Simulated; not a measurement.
All-electron atom: the uranium ion U+ in [Rn] 5f3 7s2 (the NIST ground configuration). Calculated with a radial shooting solver on a logarithmic mesh with Libxc functionals: scalar-relativistic Kohn-Sham, LDA (Slater exchange, Perdew-Wang correlation), spin-polarised, spherical densities, finite nucleus; open shells are filled with parallel spins first (spin-orbit coupling, left out, can overturn this in heavy ions); Fermi nuclear charge, rms radius 5.8571 fm.

Normalised radial functions P(r) = r R(r), r in bohr:

```
   r/bohr * 6s down, o 5f up (the largest magnitude, 0.988, reaches the edge; | marks zero, & curves that meet)
 0.002663                             o  *
 0.003125                             o  *
 0.003638                             o  *
 0.004269                             o   *
  0.00501                             o   *
  0.00588                             o   *
 0.006845                             o  *
 0.008032                             o  *
 0.009426                             o  *
  0.01106                             o *
  0.01298                             o*
  0.01511                             &
  0.01773                            *o
  0.02081                           * o
  0.02442                         *   o
  0.02843                        *    o
  0.03336                        *    o
  0.03915                        *    o
  0.04595                         *   |o
  0.05392                          *  |o
  0.06277                             *o
  0.07366                             | o*
  0.08644                             |  o  *
   0.1014                             |   o  *
   0.1181                             |     o*
   0.1386                             |    *  o
   0.1626                             *        o
   0.1908                        *    |          o
    0.224                    *        |           o
   0.2607                   *         |          o
    0.306                      *      |         o
   0.3591                             *     o
   0.4214                             |o      *
   0.4905                         o   |             *
   0.5756                  o          |              *
   0.6755             o               |        *
   0.7927        o                   *|
   0.9303      o         *            |
    1.083     o *                     |
    1.271  *   o                      |
    1.491   *    o                    |
     1.75       *    o                |
    2.038             * o             |
    2.391                  o*         |
    2.806                     o  *    |
    3.293                        o  * |
    3.864                          o *|
    4.498                           o *
    5.279                            o*
    6.195                             &
     7.27                             &
    8.463                             &
    9.932                             &
    11.65                             &
```

6s down: eigenvalue -54.575 eV, 5 radial nodes at r = 0.0154, 0.0633, 0.163, 0.358, 0.779 bohr, <r> = 1.47 bohr, 90 % of the charge inside 2.09 bohr. 5f up: eigenvalue -11.491 eV, 1 radial node at r = 0.438 bohr, <r> = 1.45 bohr, 90 % of the charge inside 2.34 bohr.

Timing: the calculation behind this took 0.52 s (wall time) on one thread (processor not recorded).
